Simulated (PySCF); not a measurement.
The same groups moved round the core (quinoline silyl+mercapto). Isolated molecules, 0 K electronic values unless said otherwise. One relaxed conformer stands for each flexible species; it need not be the lowest. Strings in code marks are SMILES.

The numbers are results of PBE-D3(BJ)/def2-TZVP // PBE-D3(BJ)/def2-SVP (PySCF), not measurements. All candidates: neutral, multiplicity 1. Excitations are Tamm–Dancoff values on a coarser integration grid. The basis has no diffuse functions, so Rydberg states are missing or too high.

```yaml
LUMO: -2.68 eV
brightest of the four lowest singlets (TDA): 3.40 eV
S1 excitation (TDA): 3.40 eV
```

**Question.** Identify which member has these values.
(A) `[SiH3]c1ccc(S)c2cccnc12` (C–C–S–H torsion 139°)
(B) `[SiH3]c1cc(S)c2ccccc2n1` (C–C–S–H torsion 152°)
(C) `[SiH3]c1c(S)ccc2ncccc12` (C–C–S–H torsion 159°)
(D) `[SiH3]c1ccc(S)c2ncccc12` (C–C–S–H torsion 180°)

**Answer.** C, `[SiH3]c1c(S)ccc2ncccc12` (C–C–S–H torsion 159°). The others give `[SiH3]c1ccc(S)c2cccnc12` (C–C–S–H torsion 139°): -2.89 eV, 3.23 eV, 3.23 eV; `[SiH3]c1ccc(S)c2ncccc12` (C–C–S–H torsion 180°): -2.83 eV, 2.91 eV, 2.91 eV; `[SiH3]c1cc(S)c2ccccc2n1` (C–C–S–H torsion 152°): -2.83 eV, 3.63 eV, 3.25 eV
